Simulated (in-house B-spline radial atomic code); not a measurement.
# RPA and G0W0 on r2SCAN0: the flerovium ion Fl²⁺

Configuration [Rn] 5f14 6d10 7s2, mean-field start r2SCAN0. Computed with a B-spline radial code for spherical atoms: all electrons, scalar-relativistic (spin-free one-electron X2C), finite nucleus, each spin shell either full or empty, empty states to l = 9 with an (l + 1/2)⁻⁴ tail; G0W0 by contour deformation at full frequency.

The configuration is carried over from the isoelectronic series.

Without the two-electron picture change, the correlation of inner shells comes somewhat too large for so heavy an element.

Command:
```bash
python run_gw.py task.json out
```
Settings (radii: box in bohr, nucleus in fm):
```
Z                        114
electrons                112
configuration            [Rn] 5f14 6d10 7s2
hamiltonian              x2c
method                   r2scan0
lmax                     9
rms_radius               6.10357
spin_polarised           False
box_radius               17.55
intervals                68
ion_configuration        [Rn] 5f14 6d10 7s1
```

Cost of the run: 34 s on 1 thread of Arm Neoverse N1, with other jobs on the host.

Energies (hartree):

| term | value |
| --- | --- |
| mean-field total | -49358.91532 |
| Hartree-Fock functional on these orbitals | -49345.79478 |
| direct second order | -12.294 |
| second-order exchange | 2.9381 |
| SOSEX correction | 2.7886 |

(1) What is the RPA correlation energy, and what remains with SOSEX?

Quasi-particle levels (eV):

```json
{"level": "7s", "occupied": "yes", "mean field": "-31.83", "Σx - vxc": "-2.19", "Σc": "?", "QP weight": "?", "G0W0": "?"}
{"level": "6d", "occupied": "yes", "mean field": "-35.02", "Σx - vxc": "-4.22", "Σc": "-0.36", "QP weight": "0.939", "G0W0": "-39.59"}
{"level": "7p", "occupied": "no", "mean field": "-15.020", "Σx - vxc": "3.09", "Σc": "-1.12", "QP weight": "0.971", "G0W0": "-13.052"}
```

G0W0 = mean field + (Σx - vxc) + Σc, with Σc (partial-wave tail included) taken at the quasi-particle energy. Only the outer levels were computed. Levels of low weight are left out.

(2) Where does G0W0 put 7s?

(3) What does it cost to remove one electron (to [Rn] 5f14 6d10 7s1) by differences of total energies, each species on its own start (correlation terms add to the Hartree-Fock functional)?

## Answers

(1) RPA gives -10.881 hartree (-2.64 eV per electron); RPA + SOSEX gives -8.0921, and the second-order doubles -9.3562 hartree (no singles). SOSEX takes back 26 % of the RPA value.

(2) At -35.83 eV, with Σc = -1.81 eV and a quasi-particle weight of 0.956.

(3) r2SCAN0 35.15 eV, Hartree-Fock functional 33.41 eV, + RPA 35.66 eV, + RPA + SOSEX 35.22 eV, + second order 36.84 eV.
